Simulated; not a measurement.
Consider the ligand exchange at a Ga–O bond: `C[O][Ga]([F])[F]` + NH₃ → `[NH2][Ga]([F])[F]` + CH₃OH.

Computed with an electronic-structure code on PBE0-D4/def2-TZVP structures; ΔE is electronic, products minus reactants. CCSD(T)/CBS is the MP2 limit (def2-TZVPP, def2-QZVPP) plus CCSD(T) − MP2 in def2-TZVPP, frozen cores. This one scheme is used for every species. DFT in def2-TZVPP. For Ga outer-core shells are correlated without core-valence functions, which leaves a few kJ/mol of doubt a bond. Scalar relativity is left out up to krypton. Each species was taken in one conformer, which may not be the lowest.

Q: Is it downhill or uphill in electronic energy at CCSD(T)/CBS, and by how much? (Estimate.)

A: The calculation gave: Nearly level: ΔE = +0.03 eV.

Q: What do these levels give: B97M-V, ωB97X-V, ωB97M-V, B2PLYP, PBE-QIDH, r2SCAN0, BHLYP, LC-ωPBE, HF/def2-SVP, MP2/def2-SVP, CCSD(T)/def2-SVP, SCS-MP2/def2-TZVPP? (Best estimate.)

A: The calculation gave: B97M-V 0.11, ωB97X-V 0.04, ωB97M-V 0.03, B2PLYP 0.07, PBE-QIDH 0.03, r2SCAN0 0.03, BHLYP 0.02, LC-ωPBE -0.01, HF/def2-SVP 0.03, MP2/def2-SVP 0.10, CCSD(T)/def2-SVP 0.10, SCS-MP2/def2-TZVPP 0.08 eV.

Largest T1 diagnostic among the species: 0.014.

In def2-TZVPP, CCSD(T) changes the Hartree–Fock value by +0.04 eV (the triples alone add +0.02 eV) and MP2 changes it by +0.04 eV. At CCSD(T), def2-SVP lies +0.08 eV from the extrapolated value and def2-TZVPP +0.05 eV. From r2SCAN to r2SCAN0 (25 % exact exchange), in def2-TZVPP and without D4, ΔE moves by −0.04 eV.

Wall-clock times of runs on species here (4 to 8 atoms): PBE0-D4/def2-TZVPP single point (4 runs), 0.46 to 7 s each; wB97X-V/def2-TZVPP single point (4 runs), 1.9 to 15 s each; CCSD(T)/def2-TZVPP single point (4 runs), 1.6 s to 3.3 min each; PBE0-D4/def2-TZVP vibrational analysis (4 runs), 7.5 s to 5.2 min each. They ran on 2 to 4 threads of AMD EPYC 7R13 (where recorded). Some hosts were shared, so the times are rough. The program was a development build.
